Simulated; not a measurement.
Reactions of `C=NB(O)F`.

Program: an electronic-structure code. Geometries: PBE0-D4/def2-TZVP. ΔE: electronic, gas phase. CCSD(T)/CBS is the MP2 limit (def2-TZVPP, def2-QZVPP) plus CCSD(T) − MP2 in def2-TZVPP, frozen cores. This one scheme is used for every species. DFT in def2-TZVPP. B3LYP here is the variant with VWN-RPA as its local correlation; programs differ in this. Elements past krypton have def2 core potentials. For Se, Sn, Te outer-core shells are correlated without core-valence functions, which leaves a few kJ/mol of doubt a bond. Scalar relativity is left out up to krypton. One conformer a species, not always the lowest.

| reaction | CCSD(T)/CBS(def2) (kJ/mol) |
| --- | --- |
| `C=NB(O)F` + `C#COC(C)F` → `C=NB(F)F` + `C#COC(C)O` | -24 |
| `C=NB(O)F` + `[SiH3]S` → `OB(F)S[SiH3]` + `C=N` | -5 |
| `C=NB(O)F` + `O[SiH2]C[TeH]` → `O[SiH2]B(O)F` + `C=NC[TeH]` | 151 |
| `C=NB(O)F` + `BCB(O)F` → `BB(O)N=C` + `OB(F)CF` | 276 |
| `C=NB(O)F` + `COC[SeH]` → `C=NBF` + `COC(O)[SeH]` | 182 |
| `C=NB(O)F` + `[SnH3][C]1=CO1` → `OB(F)C1=CO1` + `C=[N][SnH3]` | ? |
| `C=NB(O)F` + `C#C` → `C#CB(O)F` + `C=N` | 14 |
| `C=NB(O)F` + CH₃SH → `CSB(O)F` + `C=N` | ? |

**Question.** Fill in the missing values. (An estimate is asked.)

**Answer.** Computed: `C=NB(O)F` + `[SnH3][C]1=CO1` → `OB(F)C1=CO1` + `C=[N][SnH3]`: +35.5 kJ/mol; `C=NB(O)F` + CH₃SH → `CSB(O)F` + `C=N`: -6.6 kJ/mol.

Largest T1 diagnostic: 0.026, for `[SnH3][C]1=CO1`, so its coupled-cluster energy is less sure.

Wall times of runs on species here (4 to 12 atoms): PBE0-D4/def2-TZVPP single point (23 runs), 0.35 to 4.3 s each; MP2/def2-QZVPP single point (20 runs), 5.5 to 31 s each; PBE0-D4/def2-TZVP relaxation (23 runs), 2.4 s to 2.5 min each; PBE0-D4/def2-TZVP vibrational analysis (18 runs), 6 s to 6.3 min each. They ran on 2 to 4 threads of various AMD EPYC, Arm Neoverse and Intel Xeon processors (where recorded). Some hosts were shared, and the program was a development build.
